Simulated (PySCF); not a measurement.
Species: C₇H₉O (doublet state).
Geometry (GFN2-xTB, Å), atoms numbered from 1 in this order:
```xyz
17
C7H9O angstrom
C      2.9105    0.4493    0.9561
C      1.8179    0.0851    0.2270
C      1.6724   -0.1685   -1.1561
C      0.3364   -0.5071   -1.3594
C     -0.2853   -0.4561   -0.1308
C     -1.7034   -0.6772    0.2561
C     -2.4757    0.6462    0.3105
O      0.5985   -0.0987    0.8280
H      3.8574    0.5871    0.4732
H      2.8413    0.6038    2.0153
H      2.4539   -0.1054   -1.8846
H     -0.1333   -0.7649   -2.2877
H     -2.1697   -1.3445   -0.4706
H     -1.7330   -1.1496    1.2402
H     -2.4745    1.1252   -0.6659
H     -2.0152    1.3204    1.0284
H     -3.5051    0.4671    0.6104
```

The hyperfine couplings belong to this conformer and change with its torsions.

The species is `[CH2]c1ccc(CC)o1` [radical].

Method used: UKS B3LYP, pcH-1 on C H O, non-relativistic, mean-field spin-orbit, GIAO (PySCF 2.14.0). Geometry: GFN2-xTB, one conformer, isolated molecule. Couplings are sensitive to structure, and on GFN2-xTB geometries they can be far from those on DFT ones. The SCF solution wasn't tested for stability. ⟨S²⟩ is 0.776 where a pure state has 0.75.

Principal values of hyperfine tensors in MHz (contact and dipolar terms together), for some of the nuclei:

```
atom  isotope      A1      A2      A3
  C1      13C    0.73    1.72  142.99
 H10       1H  -60.79  -38.40  -15.33
  H9       1H  -58.84  -38.00  -14.97
  C3      13C    3.32    3.55   97.95
  C5      13C    1.98    3.38   92.46
  C7      13C   28.89   29.03   34.83
 H11       1H  -40.66  -27.59  -11.09
  C4      13C  -38.67  -19.45  -18.60
```

**Question.** Give the isotropic coupling of each nucleus in MHz and in mT (g = 2.0027), and the anisotropic part.

**Answer.** a_iso is a third of the trace, T = A − a_iso, and a(mT) = a(MHz)/(g × 13.996).

| atom | a_iso (MHz) | a_iso (mT) | T1 | T2 | T3 |
| --- | --- | --- | --- | --- | --- |
| C1 | 48.48 | 1.730 | -47.75 | -46.76 | 94.51 |
| H10 | -38.17 | -1.362 | -22.62 | -0.22 | 22.84 |
| H9 | -37.27 | -1.330 | -21.57 | -0.73 | 22.30 |
| C3 | 34.94 | 1.247 | -31.62 | -31.39 | 63.01 |
| C5 | 32.61 | 1.163 | -30.63 | -29.23 | 59.86 |
| C7 | 30.92 | 1.103 | -2.03 | -1.88 | 3.91 |
| H11 | -26.44 | -0.943 | -14.21 | -1.15 | 15.36 |
| C4 | -25.57 | -0.912 | -13.09 | 6.12 | 6.98 |

**Question.** What spin density at the nucleus of C1 lies behind its contact coupling (g_N = 1.40482)?

**Answer.** a_FC = (2μ0/3) gₑ μB g_N μN ρ(0)/(2S·h) = 800.24 MHz × g_N × ρ(0)/(2S), with ρ in bohr⁻³. With a_FC = 48.48 MHz and 2S = 1, ρ(0) = 0.04313 bohr⁻³.

**Question.** C2 (13C, g_N = 1.40482) isn't in the table. Its spin density at the nucleus is -0.03676 bohr⁻³. What is its contact coupling?

**Answer.** By the same relation, a_FC = -41.3 MHz. Its full tensor has the principal values -64.24, -32.21, -27.51 MHz.

**Question.** Name the largest traceless tensor T of the table and describe it.

**Answer.** C1: -47.8, -46.8, 94.5 MHz, axial, in the ratio −1:−1:+2, the form that spin in one p orbital centred on that nucleus gives.

**Question.** In a single crystal, with the field along each principal axis of the tensor of C1 in turn, what first-order splitting does this nucleus give (isotropic g, quadrupole terms neglected)?

**Answer.** 2 lines (I = 1/2), spaced by |A_i|/(g × 13.996): 0.03, 0.06, 5.10 mT along the axes of A1, A2 and A3.

On one thread, Arm Neoverse V2 (aarch64), shared host with 96 logical CPUs at a one-minute load of 14, this took 59 s wall (with the writing of density and orbital grids) and 0.97 GiB of memory at its peak.
